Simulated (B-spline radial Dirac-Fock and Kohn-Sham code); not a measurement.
# Two-hole binding energies of Th⁺

System: Th⁺ in the configuration [Rn] 5f1 6d1 7s1 (an excited configuration).

Method: Dirac-Fock ΔSCF + Breit + QED. Computed with a radial finite-basis atomic code. U is the two-hole binding energy less the two single-hole energies, the effective repulsion of the holes after relaxation. Each two-hole energy is an average over J within one jj subconfiguration.

| holes | E(a) (eV) | E(b) (eV) | E(ab) (eV) | U (eV) |
| --- | --- | --- | --- | --- |
| 1s⁻¹ 2p1/2⁻¹ | 109652.8 | 19702.8 | 129949.9 | 594.3 |
| 1s⁻¹ 2p3/2⁻¹ | 109652.8 | 16310.1 | 126397.3 | 434.4 |
| 1s⁻¹ 3p3/2⁻¹ | 109652.8 | 4063.3 | 113857.4 | 141.3 |
| 1s⁻¹ 3d3/2⁻¹ | 109652.8 | 3502.7 | 113292.5 | 137.0 |
| 1s⁻¹ 3d5/2⁻¹ | 109652.8 | 3344.1 | 113125.1 | 128.3 |
| 2p1/2⁻² | 19702.8 | 19702.8 | 39812.1 | 406.4 |
| 2p3/2⁻² | 16310.1 | 16310.1 | 32921.7 | 301.4 |
| 2s⁻¹ 3d5/2⁻¹ | 20487.7 | 3344.1 | 23957.4 | 125.6 |
| 2p3/2⁻¹ 3p1/2⁻¹ | 16310.1 | 4847.4 | ? | ? |
| 2p3/2⁻¹ 3d5/2⁻¹ | 16310.1 | 3344.1 | 19778.0 | 123.8 |
| 3p1/2⁻² | 4847.4 | 4847.4 | 9795.5 | 100.7 |
| 3p3/2⁻² | 4063.3 | 4063.3 | 8208.7 | 82.1 |
| 4d5/2⁻² | 691.0 | 691.0 | 1417.9 | 35.9 |
| 5d5/2⁻² | 98.23 | 98.23 | 213.3 | 16.8 |

Question: Give the missing two-hole energy and U.

Answer: E(ab) = 21291.3 eV and U = 133.8 eV.
